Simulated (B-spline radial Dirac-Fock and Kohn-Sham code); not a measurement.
# Magnetic form factor of the 4f shell of Fm⁴⁷⁺

System: Fm⁴⁷⁺, configuration [Kr] 4d10 4f7.

Model: relativistic Hartree-Fock (Dirac-Fock) wave functions, averaged over the configuration. Program: a B-spline atomic structure program. ⟨j_K⟩ is the integral of the 4f radial density with the spherical Bessel function j_K(4πsr), s = sin θ/λ.

Hund's rules give S = 7/2, L = 0, J = 7/2 for 4f7, so g = 2.000, and the dipole approximation is F = ⟨j0⟩ + C₂⟨j2⟩ with C₂ = (2 − g)/g = 0.000.

```tsv
s (Å⁻¹)	⟨j0⟩	⟨j2⟩	⟨j4⟩	⟨j6⟩	F (dipole)
0	1.0000	0.0000	0.0000	0.0000	1.0000
0.05	0.9984	0.0006	0.0000	0.0000	0.9984
0.1	0.9937	0.0025	0.0000	0.0000	0.9937
0.15	0.9859	0.0056	0.0000	0.0000	0.9859
0.2	0.9751	0.0099	0.0000	0.0000	0.9751
0.25	0.9614	0.0153	0.0001	0.0000	0.9614
0.3	0.9449	0.0218	0.0002	0.0000	0.9449
0.35	0.9257	0.0293	0.0003	0.0000	0.9257
0.4	0.9040	0.0376	0.0006	0.0000	0.9040
0.45	0.8800	0.0468	0.0009	0.0000	0.8800
0.5	0.8539	0.0566	0.0014	0.0000	0.8539
0.6	0.7962	0.0778	0.0027	0.0001	0.7962
0.7	0.7327	0.1003	0.0048	0.0001	0.7327
0.8	0.6653	0.1230	0.0077	0.0003	0.6653
0.9	0.5958	0.1452	0.0115	0.0006	0.5958
1	0.5259	0.1659	0.0163	0.0010	0.5259
1.1	0.4573	0.1844	0.0221	0.0016	0.4573
1.2	0.3912	0.2003	0.0287	0.0025	0.3912
1.4	0.2709	0.2225	0.0442	0.0053	0.2709
1.6	0.1707	0.2313	0.0612	0.0095	0.1707
```

Radial moments of the shell: ⟨r²⟩ = 0.08541, ⟨r⁴⟩ = 0.01161, ⟨r⁶⟩ = 0.002309 in powers of bohr.

Values without a named source are computed, but for edge energies of neutral atoms, which are taken from tables.
